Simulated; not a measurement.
Reactions of C$_{3}$H$_{7}$FSi, SMILES `CC=C(F)[SiH3]`.

Calculated with an electronic-structure code (gas phase, PBE0-D4/def2-TZVP geometries, no zero-point term in ΔE). CCSD(T)/CBS adds triple-zeta CCSD(T) − MP2 to the extrapolated MP2 energy (def2 sets, frozen cores). This one scheme is used for every species. Double bonds are as drawn, so ΔE can hold a change between cis and trans. Functionals use def2-TZVPP. For Br, Ga, Ge, Se outer-core shells are correlated without core-valence functions, which leaves a few kJ/mol of doubt a bond. Scalar relativity is left out up to krypton. One conformer a species, not always the lowest.

| reaction | ωB97X-V (kcal/mol) | PBE-D4 (kcal/mol) | CCSD/CBS(def2) (kcal/mol) | MP2/CBS(def2) (kcal/mol) | CCSD(T)/CBS(def2) (kcal/mol) |
| --- | --- | --- | --- | --- | --- |
| `C/C=C(\F)[SiH3]` + `C[Si](O)(O)Br` → `C[Si](O)(Br)O[SiH3]` + `C/C=C\F` | -25.4 | -21.8 | -26.9 | -26.5 | -26.0 |
| `C/C=C(\F)[SiH3]` + `[BH2][AlH][OH]` → `[BH2][AlH][O][SiH3]` + `C/C=C\F` | -26.1 | -22.5 | -27.4 | -26.6 | -26.3 |
| `C/C=C(\F)[SiH3]` + `C[CH2][AlH][OH]` → `C[CH2][AlH][O][SiH3]` + `C/C=C\F` | -26.9 | -23.2 | -28.0 | -27.3 | -27.0 |
| `C/C=C(\F)[SiH3]` + NH₃ → `C/C=C(\N)F` + SiH₄ | 6.2 | 6.1 | 8.6 | 8.8 | 8.8 |
| `C/C=C(\F)[SiH3]` + `C[O][Zn][NH2]` → `[NH2][Zn][O][SiH3]` + `C/C=C(/C)F` | -47.1 | -43.1 | -49.5 | -50.7 | -48.7 |
| `C/C=C(\F)[SiH3]` + `C[NH][GeH3]` → `C[N](C)[GeH3]` + `C=C(F)[SiH3]` | 9.2 | 9.5 | 9.4 | 9.4 | 9.2 |
| `C/C=C(\F)[SiH3]` + `[CH2]1[GeH2][Se]1` → `[SiH3][GeH]1[CH2][Se]1` + `C/C=C\F` | -7.1 | -9.3 | -8.1 | -8.3 | -8.2 |
| `C/C=C(\F)[SiH3]` + `CB(F)F` → `FB(F)C[SiH3]` + `C/C=C\F` | -1.6 | -1.2 | -1.9 | -1.9 | -1.7 |
| `C/C=C(\F)[SiH3]` + `C[O][GaH][OH]` → `C[O][GaH][O]C` + `C=C(F)[SiH3]` | 16.7 | 17.4 | 17.7 | 19.5 | 17.9 |
| `C/C=C(\F)[SiH3]` + `COCO` → `OCO[SiH3]` + `C/C=C(/C)F` | -33.5 | -31.2 | -35.1 | -36.3 | -34.4 |

Largest T1 diagnostic: 0.016, for `C[O][Zn][NH2]`.

Wall-clock times of runs on species here (4 to 14 atoms): PBE-D4/def2-TZVPP single point (25 runs), 0.6 to 17 s each on 2 to 4 threads, plus one NVIDIA H100 GPU for one of the runs; PBE0-D4/def2-TZVP vibrational analysis (20 runs), 7.5 s to 3.4 min each on 2 to 4 threads, plus one NVIDIA H100 GPU for 2 of the runs. They ran on various AMD EPYC, Arm Neoverse and Intel Xeon processors (where recorded). Some hosts and some GPUs were shared with other jobs. The program was a development build.
